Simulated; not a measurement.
Te II, configuration [Kr] 4d10 5s2 5p2 6p1 (not the ground configuration). Method: scalar-relativistic Kohn-Sham, r2SCAN, spin-polarised, spherical densities, finite nucleus; open shells are filled with parallel spins first (spin-orbit coupling, left out, can overturn this in heavy ions); meta-GGA in the generalised Kohn-Sham scheme; Fermi nuclear charge, rms radius 4.7423 fm; computed with a radial shooting solver on a logarithmic mesh with Libxc functionals.

Unscreened Slater integrals over Kohn-Sham orbitals (cm^-1). They are taken over the spin-up orbitals.

| integral | value |
|---|---|
| F0(6p,6p) | 31853 |
| F2(6p,6p) | 18015 |
| F0(6p,5p) | 39546 |
| F2(6p,5p) | 9603.6 |
| G0(6p,5p) | 1840.3 |
| G2(6p,5p) | 2498.9 |
| F0(6p,5s) | 40132 |
| G1(6p,5s) | 3059.7 |
| F0(6p,4d) | 41744 |
| F2(6p,4d) | 3907.0 |
| G1(6p,4d) | 958.74 |
| G3(6p,4d) | 930.98 |
| F0(5p,5p) | 84326 |
| F2(5p,5p) | 45800 |
| F0(5p,5s) | 90574 |
| G1(5p,5s) | 60468 |
| F0(5p,4d) | 105220 |
| F2(5p,4d) | 29196 |
| G1(5p,4d) | 9517.4 |
| G3(5p,4d) | 8678.7 |
| F0(5s,5s) | 98960 |
| F0(5s,4d) | 120790 |
| G2(5s,4d) | 15321 |
| F0(4d,4d) | 204380 |
| F2(4d,4d) | 103230 |
| F4(4d,4d) | 68333 |

Derived for the open shells (J is the average intra-shell exchange parameter used in DFT+U). 5p: J = F2/5 = 9160 cm^-1. 6p: J = F2/5 = 3603 cm^-1.

Run time: the calculation behind this took 0.29 s of wall time on one thread (processor not recorded).
